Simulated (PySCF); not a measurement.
A survey of ¹⁷O NMR shifts

Theory: σ from GIAO-PBE0/pcSseg-1, coordinates at the GFN2-xTB level, in PySCF 2.14.0 with density-fitted response routines (no relativistic terms, gas phase, one conformer, rapidly exchanging positions averaged).

Shieldings were converted by a linear fit to measured shifts: ¹⁷O: δ = 266.70 − 0.911σ (rms 10.7 ppm, 155 shifts, 12.2 ppm with the 3 outliers that the fit left out vs liquid water, solution or neat liquid). Occasional misses reach two or three times the rms, and more in compound classes unlike the fitted ones.

**Question.** Give the ¹⁷O shifts of `CC(=O)O/C=N/[SiH3]`, `CC[C@@](C)(F)C(=O)F`, `CC/C=C\C(=O)F`.

**Answer.** 
```
                                       compound                environment  δ (ppm)
[CH3:1][C:2](=[O:3])[O:4]/[CH:5]=[N:6]/[SiH3:7]  O3: ester carbonyl oxygen    421.1
[CH3:1][C:2](=[O:3])[O:4]/[CH:5]=[N:6]/[SiH3:7]    O4: ester alkoxy oxygen    227.9
                            CC[C@@](C)(F)C(=O)F            carbonyl oxygen    360.9
                                  CC/C=C\C(=O)F            carbonyl oxygen    370.8
```

**Question.** Match the shifts 372.9, 59.5, 8.1 ppm to `CP1CCOCC1`, `C/C=C(/C)C(=O)F`, `C=C[C@H](CF)OCF`.

**Answer.** 372.9: C/C=C(/C)C(=O)F (carbonyl oxygen); 59.5: C=C[C@H](CF)OCF (ether oxygen); 8.1: CP1CCOCC1 (ether oxygen).

Run times: 6 timed runs behind this (PBE0/pcSseg-1 NMR shielding; inputs of 14 to 18 atoms) took 29 to 54 s of wall time each (median 46 s), on one thread of Arm Neoverse N1 or Arm Neoverse V2 (where recorded). Some hosts were shared with other jobs, which can slow a run.
